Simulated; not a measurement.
Species: Ni4+. Configuration: [Ne] 3s2 3p5 3d6 4s1 (not the ground configuration).

Method: Dirac Kohn-Sham, exchange-only LDA, spin-unpolarised, spherical densities, finite nucleus; open shells fill j = l - 1/2 first; Fermi nuclear charge, rms radius 3.7757 fm; computed with a radial shooting solver on a logarithmic mesh with Libxc functionals.

Energy parts (eV):
total: -41038.995
kinetic: 41737.182
electron-nucleus: -97050.548
Hartree: 15797.509
exchange: -1523.138

Orbitals (lengths in bohr, moments of r in powers of bohr):
orbital	occ.	eigenvalue (eV)	<r^4>	<r>
1s1/2	2	-8270.318	0.00004005	0.05417
2s1/2	2	-1055.683	0.008771	0.2451
2p1/2	2	-931.9493	0.006349	0.2132
2p3/2	4	-914.4877	0.006676	0.2164
3s1/2	2	-180.8705	0.5727	0.7227
3p1/2	2	-142.5713	0.6990	0.7413
3p3/2	3	-140.1679	0.7310	0.7499
3d3/2	4	-76.5845	1.337	0.8045
3d5/2	2	-76.2623	1.355	0.8075
4s1/2	1	-49.0995	24.38	1.904
4p1/2	0	-39.6870	37.56	2.109
4p3/2	0	-39.3461	38.72	2.126
4d3/2	0	-25.7025	103.9	2.692
4d5/2	0	-25.6618	104.6	2.696
4f5/2	0	-15.9346	339.1	3.614
4f7/2	0	-15.9337	339.2	3.614
5s1/2	0	-21.9614	379.1	3.848

The highest occupied level is 4s1/2 at -49.099 eV. Summed over all electrons, <r^2> = 13.84 bohr^2, which gives a Langevin (diamagnetic) susceptibility term of -11 x 10^-6 cm^3/mol.

Run on one thread of a shared host, so times are rough (Intel(R) Xeon(R) Platinum 8259CL CPU @ 2.50GHz): 0.14 s of CPU time, 0.14 s wall, 15 iterations on 2189 mesh points.
